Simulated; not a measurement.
Values are calculated unless marked as measured or tabulated.
The einsteinium ion Es4+, configuration [Rn] 5f9.

Code: a radial shooting solver on a logarithmic mesh with Libxc functionals. Model: scalar-relativistic Kohn-Sham, PW91, spin-polarised, spherical densities, point nucleus; open shells are filled with parallel spins first (spin-orbit coupling, left out, can overturn this in heavy ions).

Energy parts (hartree):
total: -33830.4691
kinetic: 41332.8133
electron-nucleus: -86906.4337
Hartree: 12284.6247
exchange-correlation: -541.4735

Orbitals (lengths in bohr, moments of r in powers of bohr; <r^-3> diverges for s and p1/2):
orbital  occ.  eigenvalue (hartree)  <r^-3>
1s down     1             -5124.079       -
1s up       1             -5124.079       -
2s up       1             -987.4434       -
2s down     1             -987.4425       -
2p up       3             -795.6791   65440
2p down     3             -795.6781   65440
3s up       1             -256.3322       -
3s down     1             -256.3051       -
3p up       3             -204.0668   16350
3p down     3             -204.0378   16350
3d up       5             -164.1878    1685
3d down     5             -164.1649    1686
4s up       1             -69.30813       -
4s down     1             -69.29067       -
4p up       3             -52.31144    4469
4p down     3             -52.29697    4468
4d up       5             -37.12545   426.1
4d down     5             -37.10920   426.0
4f up       7             -21.67487   98.02
4f down     7             -21.64891   98.01
5s up       1             -17.24906       -
5s down     1             -17.16700       -
5p up       3             -11.82663    1144
5p down     3             -11.72197    1152
5d up       5              -6.64787   91.87
5d down     5              -6.52745   92.50
6s up       1              -3.82481       -
6s down     1              -3.72383       -
6p up       3              -2.47966   198.9
6p down     3              -2.40807   191.2
5f up       7              -1.89983   11.89
5f down     2              -1.78343   11.71
6d up       0              -1.30883   9.974
6d down     0              -1.27355   9.339
7s up       0              -1.25994       -
7s down     0              -1.23981       -
7p up       0              -0.93464   42.56
7p down     0              -0.92014   41.73

The highest occupied level is 5f down at -48.530 eV. The density falls to 0.001 e/bohr^3 at r = 3.19 bohr. Spin moment in Bohr magnetons: 5.

The calculation behind this needed 0.57 s of wall time on one thread (processor not recorded).
